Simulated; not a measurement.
Born–Oppenheimer molecular dynamics of FH₅N₂OSi (10 atoms, charge 0, multiplicity 1). It goes on from the last frame of an earlier run, with new velocities.

Method: RKS revPBE-D4/6-31G.

```yaml
ensemble: NVT, Nosé–Hoover chain
time_step: 0.25 fs
steps_asked: 100
set_temperature: 2000 K
thermostat: time constant 3 fs, chain length 1
seed: 309455
```

Frames 0.5 fs apart, positions in Å.

Velocities at 5 fs (Å/ps):

```
Si 3.31 -2.80 5.88
F -2.19 -0.39 -4.98
O -5.31 9.29 2.68
H -51.62 -60.25 -14.63
N -0.14 -6.00 -6.69
H 21.99 -11.21 33.21
H 18.42 41.34 -24.98
N 9.11 11.41 1.75
H -21.60 -51.83 -39.21
H -58.31 -55.09 1.63
```

```xyz
10
Properties=species:S:1:pos:R:3 time_fs=5 energy_less_start_eV=0.666 T=1522
Si 0.085 -0.065 0.014
F 0.479 -0.383 1.679
O 1.559 -0.189 -0.791
H 2.475 -0.647 -0.412
N -0.650 1.432 -0.720
H -1.606 1.425 -1.052
H 0.098 2.386 -0.852
N -1.060 -1.343 -0.376
H -0.703 -2.261 0.038
H -1.764 -1.747 -1.177
10
Properties=species:S:1:pos:R:3 time_fs=5.5 energy_less_start_eV=0.912 T=1288
Si 0.087 -0.066 0.017
F 0.478 -0.383 1.676
O 1.556 -0.184 -0.790
H 2.446 -0.675 -0.420
N -0.649 1.429 -0.723
H -1.595 1.421 -1.036
H 0.103 2.402 -0.864
N -1.055 -1.337 -0.375
H -0.715 -2.285 0.018
H -1.790 -1.771 -1.173
10
Properties=species:S:1:pos:R:3 time_fs=6 energy_less_start_eV=1.050 T=1183
Si 0.088 -0.067 0.020
F 0.477 -0.384 1.674
O 1.555 -0.180 -0.788
H 2.409 -0.700 -0.431
N -0.648 1.427 -0.726
H -1.586 1.417 -1.020
H 0.099 2.409 -0.875
N -1.051 -1.333 -0.374
H -0.728 -2.306 -0.002
H -1.810 -1.789 -1.164
10
Properties=species:S:1:pos:R:3 time_fs=6.5 energy_less_start_eV=1.063 T=1225
Si 0.089 -0.068 0.023
F 0.476 -0.384 1.671
O 1.554 -0.176 -0.787
H 2.366 -0.722 -0.444
N -0.646 1.425 -0.729
H -1.581 1.414 -1.005
H 0.088 2.406 -0.886
N -1.047 -1.329 -0.374
H -0.742 -2.322 -0.022
H -1.825 -1.800 -1.150
10
Properties=species:S:1:pos:R:3 time_fs=7 energy_less_start_eV=0.953 T=1419
Si 0.090 -0.070 0.025
F 0.474 -0.384 1.668
O 1.553 -0.172 -0.785
H 2.317 -0.742 -0.459
N -0.643 1.423 -0.731
H -1.580 1.413 -0.991
H 0.067 2.394 -0.895
N -1.044 -1.327 -0.374
H -0.757 -2.333 -0.043
H -1.833 -1.804 -1.129
10
Properties=species:S:1:pos:R:3 time_fs=7.5 energy_less_start_eV=0.744 T=1750
Si 0.091 -0.070 0.028
F 0.473 -0.384 1.665
O 1.553 -0.167 -0.784
H 2.265 -0.760 -0.475
N -0.638 1.421 -0.734
H -1.585 1.413 -0.977
H 0.038 2.372 -0.904
N -1.041 -1.325 -0.374
H -0.773 -2.340 -0.064
H -1.835 -1.799 -1.103
10
Properties=species:S:1:pos:R:3 time_fs=8 energy_less_start_eV=0.485 T=2173
Si 0.092 -0.071 0.030
F 0.472 -0.384 1.662
O 1.553 -0.163 -0.782
H 2.211 -0.780 -0.492
N -0.632 1.420 -0.736
H -1.594 1.415 -0.965
H 0.001 2.340 -0.912
N -1.038 -1.324 -0.375
H -0.789 -2.341 -0.085
H -1.831 -1.786 -1.071
10
Properties=species:S:1:pos:R:3 time_fs=8.5 energy_less_start_eV=0.247 T=2602
Si 0.093 -0.072 0.033
F 0.470 -0.383 1.659
O 1.553 -0.158 -0.780
H 2.158 -0.803 -0.508
N -0.626 1.419 -0.739
H -1.606 1.417 -0.952
H -0.043 2.299 -0.919
N -1.035 -1.324 -0.376
H -0.805 -2.337 -0.105
H -1.821 -1.764 -1.034
10
Properties=species:S:1:pos:R:3 time_fs=9 energy_less_start_eV=0.127 T=2904
Si 0.093 -0.073 0.035
F 0.469 -0.383 1.656
O 1.553 -0.153 -0.779
H 2.108 -0.832 -0.524
N -0.619 1.417 -0.741
H -1.621 1.420 -0.939
H -0.092 2.252 -0.925
N -1.033 -1.326 -0.377
H -0.820 -2.329 -0.123
H -1.808 -1.733 -0.993
10
Properties=species:S:1:pos:R:3 time_fs=9.5 energy_less_start_eV=0.240 T=2921
Si 0.093 -0.073 0.037
F 0.467 -0.383 1.653
O 1.553 -0.147 -0.777
H 2.065 -0.869 -0.538
N -0.611 1.415 -0.742
H -1.635 1.424 -0.925
H -0.142 2.205 -0.932
N -1.031 -1.328 -0.378
H -0.832 -2.317 -0.140
H -1.792 -1.694 -0.952
10
Properties=species:S:1:pos:R:3 time_fs=10 energy_less_start_eV=0.622 T=2607
Si 0.093 -0.074 0.040
F 0.466 -0.383 1.650
O 1.553 -0.141 -0.776
H 2.028 -0.912 -0.550
N -0.604 1.413 -0.744
H -1.646 1.428 -0.910
H -0.188 2.167 -0.942
N -1.029 -1.331 -0.379
H -0.842 -2.305 -0.153
H -1.778 -1.649 -0.911
10
Properties=species:S:1:pos:R:3 time_fs=10.5 energy_less_start_eV=1.039 T=2215
Si 0.092 -0.074 0.041
F 0.464 -0.383 1.647
O 1.553 -0.134 -0.775
H 1.995 -0.962 -0.562
N -0.598 1.409 -0.745
H -1.654 1.432 -0.895
H -0.222 2.146 -0.956
N -1.027 -1.334 -0.380
H -0.848 -2.293 -0.162
H -1.769 -1.598 -0.876
```

Of the whole run (25 fs, mean temperature of the second half 1932 K): The conserved energy stayed within 1.2 meV per atom of its start (net change 0.88 meV per atom), so the integration is sound. A run of 0.025 ps of so small a system gives no equilibrium averages. The orbitals stay closed-shell, which can raise the energy where a bond breaks towards radicals; this wasn't checked here. Limits of this set-up: no polarisation functions.

Time of the run: 4.1 min on 1 thread of Arm Neoverse V2, with other jobs on the host, peak memory 0.11 GiB.
